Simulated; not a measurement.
Reactions of `[AlH2][NH][SiH3]`.

Isolated molecules relaxed with PBE0-D4/def2-TZVP; ΔE leaves out vibrations. CCSD(T)/CBS adds triple-zeta CCSD(T) − MP2 to the extrapolated MP2 energy (def2 sets, frozen cores). This one scheme is used for every species. Functionals use def2-TZVPP. Each species was taken in one conformer, which may not be the lowest. Close contacts that the SMILES don't draw, and that count in the energies: Al···F 2.08 Å in `C=C(F)[SiH2][O][AlH2]`.

```
                                                                                        reaction  CCSD(T)/CBS(def2) (kJ/mol)
                            `[AlH2][NH][SiH3]` + `CN[SiH3]` → `CN([SiH3])[SiH3]` + `[NH2][AlH2]`                          -3
                                     `[AlH2][NH][SiH3]` + `BBC=N` → `N=CB[SiH3]` + `B[NH][AlH2]`                         -61
                                   `[AlH2][NH][SiH3]` + `CNBC=S` → `CN[BH][AlH2]` + `[SiH3]NC=S`                           ?
           `[AlH2][NH][SiH3]` + `O[SiH2][Si](O)(F)F` → `O[Si](F)(F)[SiH3]` + `O[SiH2][NH][AlH2]`                         -32
                       `[AlH2][NH][SiH3]` + `CC1[SiH2]B1O` → `OB1[SiH2]C1[SiH3]` + `C[NH][AlH2]`                           ?
                         `[AlH2][NH][SiH3]` + `CO[SiH](N)N` → `N[SiH](N)O[SiH3]` + `C[NH][AlH2]`                         -66
                         `[AlH2][NH][SiH3]` + `C=C[SiH2]CN` → `NC[SiH2][NH][AlH2]` + `C=C[SiH3]`                          -7
`[AlH2][NH][SiH3]` + `[NH2][AlH][SiH2][SiH2]Cl` → `[SiH3][NH][AlH][SiH2]Cl` + `[NH2][AlH][SiH3]`                          12
                                      `[AlH2][NH][SiH3]` + `N=CS` → `[AlH2]/[N]=C\S` + `N[SiH3]`                          19
                      `[AlH2][NH][SiH3]` + `C=C(F)[SiH2]O` → `C=C(F)[SiH2][O][AlH2]` + `N[SiH3]`                           ?
```

**Question.** Fill in the missing values. (Best estimate.)

**Answer.** The program gave: `[AlH2][NH][SiH3]` + `CNBC=S` → `CN[BH][AlH2]` + `[SiH3]NC=S`: +133.7 kJ/mol; `[AlH2][NH][SiH3]` + `CC1[SiH2]B1O` → `OB1[SiH2]C1[SiH3]` + `C[NH][AlH2]`: +55.5 kJ/mol; `[AlH2][NH][SiH3]` + `C=C(F)[SiH2]O` → `C=C(F)[SiH2][O][AlH2]` + `N[SiH3]`: -76.4 kJ/mol.

Largest T1 diagnostic: 0.017, for `[SiH3]NC=S`.

Wall-clock times of runs on species here (6 to 14 atoms): PBE0-D4/def2-TZVPP single point (29 runs), 0.6 to 15 s each on 2 to 4 threads, plus one NVIDIA H100 GPU for 2 of the runs; PBE0-D4/def2-TZVP relaxation (29 runs), 4 s to 3.1 min each on 2 to 4 threads, plus one NVIDIA H100 GPU for 3 of the runs; CCSD(T)/def2-TZVPP single point (29 runs), 3.2 s to 16 min each on 2 to 4 threads, plus one NVIDIA H100 GPU for 3 of the runs; PBE0-D4/def2-TZVP vibrational analysis (19 runs), 15 s to 6.5 min each on 2 to 4 threads, plus one NVIDIA H100 GPU for one of the runs. They ran on various AMD EPYC, Arm Neoverse and Intel Xeon processors (where recorded). Some hosts and some GPUs were shared, so the times are rough. The program was a development build.
